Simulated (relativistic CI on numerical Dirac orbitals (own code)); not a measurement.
Computed by Dirac-Coulomb-Breit CI, orbitals from a KLI potential per configuration, model QED, unscaled Slater integrals (own radial code, finite nucleus).

Configuration list (outside the closed core [Ar] 3d10): 4s²4p⁶4d¹⁰, 4s²4p⁶4d⁹4f, 4s²4p⁵4d¹⁰4f, 4s4p⁶4d¹⁰4f, 4s²4p⁶4d⁹5s, 4s²4p⁶4d⁹5p, 4s²4p⁶4d⁹5d, 4s²4p⁵4d¹⁰5s, 4s²4p⁶4d⁹5f, 4s²4p⁵4d¹⁰5p, 4s²4p⁶4d⁹5g, 4s²4p⁶4d⁹6s, 4s²4p⁵4d¹⁰5d, 4s4p⁶4d¹⁰5s, 4s²4p⁶4d⁹6p, 4s²4p⁵4d¹⁰5f, 4s²4p⁶4d⁹6d, 4p⁶4d¹⁰4f², 4p⁶4d⁹4f³, 4p⁵4d¹⁰4f³, 4p⁶4d⁹4f²5s, 4p⁶4d⁹4f²5p, 4p⁶4d⁹4f²5d. Double excitations out of closed p, d and f shells are left out; levels of such configurations are missing from the list, as are those of other unlisted configurations, and high levels can miss mixing partners. These lack a partner that the ground configuration has and come out too high: 4s²4p⁵4d¹⁰5s, 4s²4p⁶4d⁹5f, 4s²4p⁵4d¹⁰5p, 4s²4p⁶4d⁹5g, 4s²4p⁶4d⁹6s.

At this charge energies of transitions that change n are usually good to better than 1 %, and those within a shell (Δn = 0) to a few per cent.

Outline of the computed level scheme of No LVII. Lowest level of each configuration: 4s²4p⁶4d¹⁰ ¹S0 at 0.00 eV; 4s²4p⁶4d⁹4f ³P°0 at 327.46 eV; 4s²4p⁵4d¹⁰4f ³D1 at 737.59 eV; 4s²4p⁶4d⁹5s ³D3 at 1002.67 eV; 4s²4p⁶4d⁹5p ³P°2 at 1096.21 eV.

Some strong electric-dipole decays among the lowest 45 levels: 4s²4p⁵4d¹⁰4f ³G3 → 4s²4p⁶4d⁹4f ³H°4 (1.6e+13 s⁻¹); 4s²4p⁵4d¹⁰4f ³G4 → 4s²4p⁶4d⁹4f ³H°5 (1.5e+13 s⁻¹); 4s²4p⁶4d⁹5p ¹P°1 → 4s²4p⁶4d¹⁰ ¹S0 (1.5e+13 s⁻¹); 4s²4p⁶4d⁹4f ¹P°1 → 4s²4p⁶4d¹⁰ ¹S0 (1.1e+13 s⁻¹); 4s²4p⁶4d⁹5p ³D°1 → 4s²4p⁶4d¹⁰ ¹S0 (1.1e+13 s⁻¹); 4s²4p⁵4d¹⁰4f ³F2 → 4s²4p⁶4d⁹4f ³F°2 (9.5e+12 s⁻¹); 4s²4p⁵4d¹⁰4f ³D3 → 4s²4p⁶4d⁹4f ³F°3 (8.7e+12 s⁻¹); 4s²4p⁵4d¹⁰4f ³D3 → 4s²4p⁶4d⁹4f ³P°2 (8.2e+12 s⁻¹).

LS names give the leading component of a level, which can be under half, so a name can repeat, a term be missing and a line seem to break the LS rules.

The calculation behind this needed 5.8 s of wall time on one thread of Arm Neoverse N1. The host was shared with other jobs, which can slow a run.
